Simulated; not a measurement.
An input meant for the cluster SnGe₂ (charge 0, singlet; atoms displaced at random, 0.15 Å in each coordinate).

```yaml
crystal:
  periodic: [false, false, false]
  atoms:
    - {symbol: Ge, position_ang: [-0.272529, 1.458134, 0.201408]}
    - {symbol: Ge, position_ang: [0.986312, -0.222936, 0.033995]}
    - {symbol: Sn, position_ang: [-0.853224, -1.592979, 0.054928]}
basis:
  gaussian: {orbitals: def2-TZVPD}
magnetization: {spin_polarized: true, initial_magnetization: 6}
hamiltonian: {xc: {name: B97}}
```

```sh
$ dft run in.yaml --threads 4 --pin off --events-out ev --progress --plain --max-ram 3916MiB
```

Shortened log:

```
Functional definition: B97
1199 factors; integrals over basis functions are off by at most 9.1e-4 eV
mean field evaluation 1: about -118856.1306 eV, gradient 1.3e1 eV
mean field evaluation 2: about -118856.1890 eV, gradient 1.2e1 eV
mean field evaluation 4: about -118856.6474 eV, gradient 4.3e-1 eV
mean field evaluation 8: about -118856.6891 eV, gradient 1.1e-1 eV
mean field evaluation 16: about -118856.6892 eV, gradient 1.5e-4 eV
mean field evaluation 32: about -118856.6052 eV, gradient 1.8e-5 eV
mean field -118856.68915115 eV, -4367.9027623475 hartree, gradient 4.3e-6 eV, S^2 12.004527; 4 other end points of the search recorded, 0 dependent functions left out
reference -118856.68920067 eV, -4367.9027641672 hartree; 46, 40 occupied and 118, 124 virtual orbitals, 1199 factors
Total energy: -118856.68920067 eV, -4367.9027641672 hartree
```

In this input the spin is set far too high (6 unpaired electrons typed, 0 in the singlet as meant). The calculation finished and met its thresholds. The result belongs to that input, not to the species as meant.

In the def2 sets Sn takes a core potential; there is no spin–orbit coupling.

Cost: the calculation behind this (3 atoms in its input) took 46 s of wall time on 4 threads of Arm Neoverse V1. The host was shared, so the time is rough. The program was a development build.
